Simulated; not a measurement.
The numbers below are computed, except where a source is named.
Species: Lr. Configuration: [Rn] 5f14 7s2 7p1.

Level of theory: Dirac Kohn-Sham, PBEsol, spin-unpolarised, spherical densities, finite nucleus; open shells fill j = l - 1/2 first; Fermi nuclear charge, rms radius 5.95 fm (estimated from 0.836 A^(1/3) + 0.57 fm) (a radial shooting solver on a logarithmic mesh with Libxc functionals).

Energy parts (eV):
part                       energy
total                 -1026353.57
kinetic                1350542.06
electron-nucleus      -2737114.36
Hartree                 376152.81
exchange-correlation    -15934.08

Orbitals (lengths in bohr, moments of r in powers of bohr; r(max) is where P^2 peaks; r(90%) holds 90 % of the orbital's charge):
orbital  occ.  eigenvalue (eV)  r(90%)    r(max)
1s1/2       2        -153206.0  0.0215  0.006499
2s1/2       2        -29931.36  0.0753   0.04046
2p1/2       2        -29036.57  0.0643   0.02772
2p3/2       4        -22210.02  0.0801   0.03820
3s1/2       2        -7817.075   0.183    0.1152
3p1/2       2        -7393.504   0.175    0.1056
3p3/2       4        -5775.013   0.204    0.1262
3d3/2       4        -5108.867   0.181   0.09607
3d5/2       6        -4805.407   0.189    0.1013
4s1/2       2        -2116.906   0.381    0.2551
4p1/2       2        -1916.653   0.380    0.2498
4p3/2       4        -1471.416   0.435    0.2883
4d3/2       4        -1156.168   0.436    0.2746
4d5/2       6        -1078.579   0.451    0.2851
4f5/2       6        -663.0483   0.440    0.2364
4f7/2       8        -641.1157   0.447    0.2408
5s1/2       2        -496.2725   0.755    0.5155
5p1/2       2        -411.6121   0.781    0.5242
5p3/2       4        -293.0744   0.899    0.5998
5d3/2       4        -169.3657   0.996    0.6308
5d5/2       6        -152.0229    1.04    0.6540
5f5/2       6         -14.8530    1.55    0.7562
5f7/2       8         -12.1977    1.61    0.7728
6s1/2       2         -72.0811    1.67     1.074
6p1/2       2         -46.2200    1.88     1.156
6p3/2       4         -27.7289    2.31     1.379
7s1/2       2          -6.1076    4.95     2.856
7p1/2       1          -2.3965    6.70     3.647
7p3/2       0          -1.3497    8.49     4.522

The highest occupied level is 7p1/2 at -2.397 eV. For comparison, the ionisation energy in NIST's Atomic Spectra Database is 4.96 eV (measured). In exact Kohn-Sham theory the highest level is minus the ionisation energy, but local and semilocal functionals leave it too shallow, through self-interaction and a potential that decays too fast; potentials with the right tail come closer. Summed over all electrons, <r^2> = 95.96 bohr^2, which gives a Langevin (diamagnetic) susceptibility term of -76 x 10^-6 cm^3/mol. The density falls to 0.001 e/bohr^3 at r = 5.21 bohr. The electron density at the nucleus is 1.572e+07 e/bohr^3.

Beside tabulated values, note that spin-unpolarised runs miss the spin-polarisation part of the exchange energy of open shells.

Time and hardware: the calculation behind this took 0.21 s on one thread (processor not recorded).
